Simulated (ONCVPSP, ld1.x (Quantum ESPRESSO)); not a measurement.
**Pseudopotentials across the periodic table**

Generated with ld1.x 7.5 (TM, RRKJ, ultrasoft, PAW), atompaw 4.2 or ONCVPSP 4.0.1. The cutoff is in Ry: for ld1.x and atompaw files where the sum of valence levels is converged to 10 mRy in a Bessel basis, for ONCV files where the hardest occupied wave has 1 mHa per electron of residual kinetic energy. The error is the largest all-electron minus pseudo excitation energy over each file’s own four to seven test configurations (ionisations up to +4, promotions, holes and added fractions of an electron), all of which were solved. The labels leave out finer settings (local radius, basis sizes, second energies), which also bear on the numbers. Spin-polarised tests are not counted. The rows are a selection from randomly drawn settings: files with unsolved tests, undetermined cutoffs or missed reference levels are left out.

A true bound ghost makes a file unfit for plane-wave use even where its test errors are small: the radial tests pick states by their node count and pass the ghost by.

```tsv
element	potential	cutoff (Ry)	largest error (meV)	bound ghosts
Cl	TM, LDA (PZ), scalar-relativistic, rc 1.35/1.40/1.50 (spd), local s, core correction no, reference 3s1.75 3p5.25	50	+319	none
Ti	ONCV, PBEsol, scalar-relativistic, rc 1.95/2.05/1.70 (spd), local smoothed, core correction no, reference 3s2 3p6 3d2 4s1.5 4p0.5, qcut 7/6.7/11.3, projectors 2/2/2	76	+26	none
Cr	ONCV, LDA (Perdew-Wang 92), scalar-relativistic, rc 1.70/1.90/1.15 (spd), local smoothed, core correction yes, reference 3s2 3p6 3d5 4s0.5 4p0.5, qcut 9/7.9/14.6, projectors 2/2/2	151	+3.1	none
Mo	ONCV, PBEsol, fully relativistic, rc 1.65/1.15/1.55 (spd), local smoothed, core correction no, reference 4s2 4p6 4d5.5 5s0.5, qcut 6.8/5.8/6.5, projectors 2/2/1	184	+2.4	s
Hg	ONCV, LDA (Perdew-Wang 92), scalar-relativistic, rc 1.60/1.10/2.05 (spd), local smoothed, core correction yes, reference 5s2 5p6 5d10 6s1, qcut 5.9/7.2/8.2, projectors 2/3/2	216	-21	p, s
Bi	ONCV, LDA (Perdew-Zunger), scalar-relativistic, rc 2.00/2.25/1.60/2.10 (spdf), local smoothed, core correction yes, reference 5d10 6s2 6p3, qcut 3.4/3.6/10.1/4.7, projectors 2/2/2/1	53	-50	s, p
Ac	ONCV, PBEsol, fully relativistic, rc 2.45/2.75/4.00/3.75 (spdf), local smoothed, core correction yes, reference 6s2 6p6 6d1, qcut 5.9/4.7/4.2/3.3, projectors 2/1/3/3	21	-3.4	s, p3/2
Th	ONCV, PBEsol, fully relativistic, rc 2.25/2.65/1.75/2.00 (spdf), local smoothed, core correction yes, reference 5d10 6s2 6p6 6d2 7s1.5 7p0.5, qcut 4.5/6.3/7.5/4.9, projectors 2/2/2/2	54	+203	s, p3/2
```

(1) Fill in the row for Es: ONCV, LDA (Perdew-Zunger), scalar-relativistic, rc 2.00/2.15/0.90/1.25 (spdf), local smoothed, core correction yes, reference 5d10 5f11 6s2 6p6 7s2, qcut 7.7/6.9/12.7/14.1, projectors 3/2/2/2.

(2) Fill in the row for Cl: PAW, BP86, scalar-relativistic, rc 1.20/1.45 (sp), local smoothed, core correction yes, reference 3s2 3p5.

Results:

(1) cutoff 147 Ry, largest error +37 meV, bound ghosts: s, p.

(2) cutoff 30 Ry, largest error -85 meV, bound ghosts: none.

Time and hardware: 10 timed runs behind this needed 2.2 to 10 s of wall time each (median 4.2 s), on one thread (processor not recorded).
